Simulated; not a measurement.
`OB[SiH2][AlH2]` + `F/C=C/F` → `F/C=[C](\F)[AlH2]` + `OB[SiH3]`  (formal exchange of groups at the Al–Si bond)

Calculated with an electronic-structure code (gas phase, PBE0-D4/def2-TZVP geometries, no zero-point term in ΔE). CCSD(T)/CBS adds triple-zeta CCSD(T) − MP2 to the extrapolated MP2 energy (def2 sets, frozen cores). Double bonds are as drawn, so ΔE can hold a change between cis and trans. DFT in def2-TZVPP. One conformer a species, not always the lowest.

```csv
level,ΔE (kcal/mol)
PBE,-0.1
r2SCAN0,-2.0
```

What does CCSD(T)/CBS give? (An estimate is asked.)

The calculation gave: -2.9 kcal/mol. The listed levels differ from it by 2.8, 0.9 kcal/mol.

Largest T1 diagnostic among the species: 0.015.

Leaving LDA and LC-ωPBE aside and taking each functional with its dispersion term where it has one, the values, not all of them listed here, spread over 4.1 kcal/mol, from ωB97M-V to HSE06-D4. At CCSD(T), def2-SVP lies +1.8 kcal/mol from the extrapolated value and def2-TZVPP +0.4 kcal/mol.

CCSD(T)/CBS has its own doubt, a few kJ/mol and more with outer-core shells, so smaller differences from it don't rank the levels.

Wall times of runs on species here (6 to 10 atoms): CCSD(T)/def2-SVP single point (4 runs), 0.6 to 3.7 s each; PBE0-D4/def2-TZVP vibrational analysis (4 runs), 17 s to 2 min each. They ran on 2 to 4 threads of various AMD EPYC, Arm Neoverse and Intel Xeon processors (where recorded). Some hosts were shared, so the times are rough. The program was a development build.
